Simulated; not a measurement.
Sm2+, configuration [Xe] 4f5.5 6s0.5 (fractional occupations, a model configuration). All-electron calculation, scalar-relativistic Kohn-Sham, LDA (Slater exchange, VWN5 correlation), spin-polarised, spherical densities, point nucleus; open shells are filled with parallel spins first (spin-orbit coupling, left out, can overturn this in heavy ions). Program: a radial shooting solver on a logarithmic mesh with Libxc functionals.

Unscreened Slater integrals over Kohn-Sham orbitals (cm^-1). They are taken over the spin-up orbitals. Empty in this configuration: 5d.

integral    value
F0(6s,6s)   57334
F0(6s,4f)   74085
G3(6s,4f)  3416.3
F0(6s,5p)   70167
G1(6s,5p)  6230.2
F0(6s,5s)   71469
G0(6s,5s)  3487.1
F0(6s,5d)   65025
G2(6s,5d)   19785
F0(4f,4f)  219720
F2(4f,4f)  102220
F4(4f,4f)   63693
F6(4f,4f)   45698
F0(4f,5p)  145310
F2(4f,5p)   52171
G2(4f,5p)   29092
G4(4f,5p)   22114
F0(4f,5s)  162720
G3(4f,5s)   33158
F0(4f,5d)  104650
F2(4f,5d)   27292
F4(4f,5d)   13651
G1(4f,5d)   14494
G3(4f,5d)   11204
G5(4f,5d)  8407.1
F0(5p,5p)  122570
F2(5p,5p)   65951
F0(5p,5s)  131130
G1(5p,5s)   87561
F0(5p,5d)   96027
F2(5p,5d)   45427
G1(5p,5d)   52435
G3(5p,5d)   32267
F0(5s,5s)  142300
F0(5s,5d)   99535
G2(5s,5d)   32412
F0(5d,5d)   82184
F2(5d,5d)   42678
F4(5d,5d)   28092

Derived for the open shells (J is the average intra-shell exchange parameter used in DFT+U). 4f: F4/F2 = 0.623, F6/F2 = 0.447, J = (286 F2 + 195 F4 + 250 F6)/6435 = 8248 cm^-1.

Time and hardware: the calculation behind this took 0.39 s on one thread (processor not recorded).
